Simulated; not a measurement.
input.yaml

```yaml
crystal:
  periodic: [false, false, false]
  atoms:
    - { symbol: Ta, position_ang: [0.0, 0.0, 0.0] }
    - { symbol: "N", position_ang: [2.51, 0.0, 0.0] }
    - { symbol: H, position_ang: [3.04, -0.5118, 0.762] }
    - { symbol: H, position_ang: [3.04, 0.5118, -0.762] }
    - { symbol: F, position_ang: [0.0, 0.0, 1.93] }
    - { symbol: F, position_ang: [0.0, 0.0, -1.93] }
    - { symbol: F, position_ang: [-0.965, 1.6714, 0.0] }
    - { symbol: F, position_ang: [-0.965, -1.6714, 0.0] }
    - { symbol: S, position_ang: [0.8829, -2.249, 1.4151] }
    - { symbol: H, position_ang: [0.0982, -3.3559, 1.0702] }
    - { symbol: H, position_ang: [2.1891, -1.1728, 0.7379] }
basis:
  gaussian: { orbitals: def2-SVP }
hamiltonian:
  xc: pbe
  dispersion: d4
relax:
  f_tol: 0.15
  max_steps: 25
  restrain:
    - { distance: [0, 8], at: 2.5, k: 30.0 }
    - { distance: [10, 1], at: 1.06, k: 30.0 }
    - { distance: [0, 1], at: 3.36, k: 30.0 }
    - { distance: [10, 8], at: 2.6, k: 30.0 }
```

Run as:

```bash
$ dft run input.yaml --threads 4 --pin off --max-ram 5120MiB --backend cpu --events-out ev --progress --plain --runs-dir out
```

Hardware: 4 threads of Arm Neoverse V2, on a shared host.

Question: Roughly how long does this run take, and how much memory?

Answer: 33 s, with a peak of 0.21 GiB, for 17 ionic steps.
